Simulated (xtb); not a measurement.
xtb input (GFN1-xTB):

```bash
xtb mol.xyz --gfn 1 --opt tight --chrg 0 --uhf 0
```
mol.xyz:
```
3

Ba     0.22286265     0.11814199     0.09208405
F     -0.93947669     1.07912345    -1.54686345
F     -0.44722427    -1.81422916     0.97389600
```

End of the output:

```
         :::::::::::::::::::::::::::::::::::::::::::::::::::::
         ::                     SUMMARY                     ::
         :::::::::::::::::::::::::::::::::::::::::::::::::::::
         :: total energy             -10.889574466182 Eh    ::
         :: gradient norm              0.000413391343 Eh/a0 ::
         :: HOMO-LUMO gap              2.541566988444 eV    ::
         ::.................................................::
         :: SCC energy               -10.898853381009 Eh    ::
         :: -> electrostatic           0.152975187711 Eh    ::
         :: repulsion energy           0.009556000613 Eh    ::
         :: dispersion energy         -0.000277085786 Eh    ::
         :: halogen bond corr.         0.000000000000 Eh    ::
         :: add. restraining           0.000000000000 Eh    ::
         :: total charge              -0.000000000000 e     ::
         :::::::::::::::::::::::::::::::::::::::::::::::::::::

           -------------------------------------------------
          |                Property Printout                |
           -------------------------------------------------

    * Orbital Energies and Occupations

         #    Occupation            Energy/Eh            Energy/eV
      -------------------------------------------------------------
         1        2.0000           -0.7169540             -19.5093
         2        2.0000           -0.6984175             -19.0049
         3        2.0000           -0.4439000             -12.0791
         4        2.0000           -0.4438996             -12.0791
         5        2.0000           -0.4368312             -11.8868
         6        2.0000           -0.4299336             -11.6991
         7        2.0000           -0.4292205             -11.6797
         8        2.0000           -0.4292203             -11.6797 (HOMO)
         9                         -0.3358195              -9.1381 (LUMO)
        10                         -0.3038894              -8.2693
        11                         -0.3038893              -8.2692
        12                         -0.2951938              -8.0326
        13                         -0.2201840              -5.9915
        14                         -0.2201840              -5.9915
        15                         -0.1598182              -4.3489
        16                         -0.1598161              -4.3488
        17                          0.0307136               0.8358
      -------------------------------------------------------------
                  HL-Gap            0.0934009 Eh            2.5416 eV
             Fermi-level           -0.3825199 Eh          -10.4089 eV

  Mulliken/CM5 charges         n(s)   n(p)   n(d)
     1Ba    1.03525  1.53911   0.270  0.076  0.619
     2F    -0.51763 -0.76955   1.879  5.639  0.000
     3F    -0.51763 -0.76955   1.879  5.639  0.000

Wiberg/Mayer (AO) data.
largest (>0.10) Wiberg bond orders for each atom

 ---------------------------------------------------------------------------
     #   Z sym  total        # sym  WBO       # sym  WBO       # sym  WBO
 ---------------------------------------------------------------------------
     1  56 Ba   1.719 --     2 F    0.860     3 F    0.860
     2   9 F    0.905 --     1 Ba   0.860
     3   9 F    0.905 --     1 Ba   0.860
 ---------------------------------------------------------------------------

Topologies differ in total number of bonds
Writing topology from bond orders to xtbtopo.mol

 dipole moment from electron density (au)
     X       Y       Z
   0.0119   0.0063   0.0049  total (Debye):    0.037

           -------------------------------------------------
          |                Geometry Summary                 |
           -------------------------------------------------

      molecular mass/u    :      175.3236980
   center of mass at/Å    :       -0.3860820      -0.2046664      -0.1595242
  moments of inertia/u·Å² :        0.7416653E-03   0.1674258E+03   0.1674265E+03
Note: The following floating-point exceptions are signalling: IEEE_DENORMAL
normal termination of xtb
rotational constants/cm⁻¹ :        0.2272944E+05   0.1006872E+00   0.1006868E+00

 * 2 selected distances

     #   Z          #   Z                                           value/Å
     1  56 Ba       2   9 F                                       2.0991275 (min)
     1  56 Ba       3   9 F                                       2.0991275 (max)

 * 1 distinct bonds (by element types)

   Z      Z             #   av. dist./Å        max./Å        min./Å
   9 F   56 Ba          2     2.0991275     2.0991275     2.0991275

optimized geometry written to: xtbopt.xyz

           -------------------------------------------------
          | TOTAL ENERGY              -10.889574466182 Eh   |
          | GRADIENT NORM               0.000413391343 Eh/α |
          | HOMO-LUMO GAP               2.541566988444 eV   |
           -------------------------------------------------

------------------------------------------------------------------------
------------------------------------------------------------------------
 total:
 SCF:
 ANC optimizer:
```
